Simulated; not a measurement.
Results of a calculation; reference values are marked as such.
Ac56+, configuration [Ar] 3d10 4s2 4p3.

Level of theory: Dirac Kohn-Sham, relativistic LDA (MacDonald-Vosko exchange, VWN5 correlation), spin-unpolarised, spherical densities, finite nucleus; open shells fill j = l - 1/2 first; Fermi nuclear charge, rms radius 5.6697 fm (a radial shooting solver on a logarithmic mesh with Libxc functionals).

Energy parts (hartree):
part                       energy
total                 -23214.2162
kinetic                28263.4148
electron-nucleus      -55292.9245
Hartree                 4066.6280
exchange-correlation    -251.3346

Orbitals (lengths in bohr, moments of r in powers of bohr; r(90%) holds 90 % of the orbital's charge):
| orbital | occ. | eigenvalue (hartree) | <r^2> | <1/r> | r(90%) | <r> |
|---|---|---|---|---|---|---|
| 1s1/2 | 2 | -4010.947 | 0.0002902 | 114.9 | 0.0266 | 0.01441 |
| 2s1/2 | 2 | -835.3090 | 0.004281 | 28.92 | 0.0941 | 0.05964 |
| 2p1/2 | 2 | -810.2302 | 0.002967 | 28.87 | 0.0817 | 0.04848 |
| 2p3/2 | 4 | -692.2539 | 0.004123 | 21.90 | 0.0945 | 0.05819 |
| 3s1/2 | 2 | -290.3052 | 0.02682 | 10.76 | 0.225 | 0.1528 |
| 3p1/2 | 2 | -279.1318 | 0.02405 | 10.67 | 0.216 | 0.1434 |
| 3p3/2 | 4 | -251.0708 | 0.02964 | 8.833 | 0.239 | 0.1599 |
| 3d3/2 | 4 | -233.5199 | 0.02210 | 8.721 | 0.213 | 0.1376 |
| 3d5/2 | 6 | -227.5999 | 0.02358 | 8.336 | 0.219 | 0.1425 |
| 4s1/2 | 2 | -141.1350 | 0.1038 | 5.213 | 0.430 | 0.3034 |
| 4p1/2 | 2 | -136.2008 | 0.1008 | 5.141 | 0.427 | 0.2978 |
| 4p3/2 | 1 | -126.5590 | 0.1170 | 4.499 | 0.458 | 0.3212 |

The highest occupied level is 4p3/2 at -3443.8 eV. The electron density at the nucleus is 4.773e+06 e/bohr^3. The density falls to 0.001 e/bohr^3 at r = 0.79 bohr.

The run behind this needed 0.08 s of wall time on one thread (processor not recorded).
